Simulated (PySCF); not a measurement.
Magnetic shielding above rings: a mixed set.

Definitions: NICS(0) = −σiso at the ring centroid; NICS(1) = −σiso and NICS(1)zz = −σzz at ±1 Å along the ring normal z. Level: GIAO PBE0/pcSseg-1 (PySCF, non-relativistic, gas phase) on the GFN2-xTB geometries, one conformer each. Atom numbers follow the mapped SMILES.

Problem. Order these rings by mean NICS(1)zz, lowest (most negative) first (ppm).
A. ring C4–C5–S6–C7–C9 in `[CH2:1]=[CH:2][CH2:3][c:4]1[cH:5][s:6][c:7]([SiH3:8])[cH:9]1`
B. ring Si2–C3–C4–Si5–O8 in `[NH2:1][Si@@H:2]1[CH2:3][CH2:4][Si@H:5]([NH:6][SiH3:7])[O:8]1`
C. ring C7–C8–C9–C10 in `[CH3:1][CH2:2][CH2:3][P@@:4](=[O:5])([O-:6])[CH:7]1[CH2:8][CH2:9][CH2:10]1` (charge -1)
D. ring C3–C4–C5–C7–S12 in `[O:1]=[CH:2][c:3]1[cH:4][c:5]([F:6])[c:7]([S:8](=[O:9])(=[O:10])[Cl:11])[s:12]1`

Solution. A (-25.5), D (-22.2), B (-1.4), C (2.8).

```csv
SMILES,ring,NICS(0),NICS(1),NICS(1)zz,HOMA,rms pucker (Å),ring atoms with four or more neighbours
C=CCc1csc([SiH3])c1,5-membered ring with S; formal bonds all aromatic,-11.5,-11.1,-25.5,0.78,0.00,0
O=Cc1cc(F)c(S(=O)(=O)Cl)s1,5-membered ring with S; formal bonds all aromatic,-14.8,-10.9,-22.2,0.89,0.00,0
N[Si@@H]1CC[Si@H](N[SiH3])O1,5-membered ring with O and 2 Si; formal bonds all single,-4.4,-2.8,-1.4,–,0.14,4
CCC[P@@](=O)([O-])C1CCC1,4-membered carbocycle; formal bonds all single,1.0,0.1,2.8,–,0.07,4
```

NICS(0) gives another order. The isotropic NICS(1) gives the same order. HOMA uses Krygowski's 1993 parameters; it is left out where a ring has a four-coordinate atom, a triple bond, no multiple bond or a kind of bond without parameters. NICS(1) and NICS(1)zz are means over the two faces.

Run times: 4 timed runs behind this (PBE0/pcSseg-1 NMR shielding; inputs of 14 to 24 atoms) took 25 s to 2.7 min of wall time each, on one thread of Arm Neoverse N1 (where recorded). Some hosts were shared with other jobs, which can slow a run.
